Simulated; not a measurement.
`C[Si@H]1C[C@H]1Cl`, charge 0, multiplicity 1.

Q: Give a relaxed structure at PBE0-D4/def2-TZVP. (Best estimate.)

A: Computed: 
Z-matrix (Å, degrees):
```
C
Si 1 1.855
H 1 1.092 2 109.4
H 1 1.092 2 110.7 3 -119.3
H 1 1.092 2 111.3 3 120.1
C 2 1.851 1 119.7 3 -33.5
C 2 1.854 1 119.3 3 23.4
H 2 1.481 1 116.4 3 172.7
H 6 1.086 2 116.8 1 -2.0
H 6 1.086 2 123.1 1 -149.4
Cl 7 1.766 2 121.8 1 2.1
H 7 1.084 2 120.7 1 148.6
```
This is one stationary point; other conformers may exist.

Wall-clock time of a run on this molecule (12 atoms): PBE0-D4/def2-TZVP relaxation, 52 s. It ran on 4 threads of Arm Neoverse V1. The host was shared, and the program was a development build.
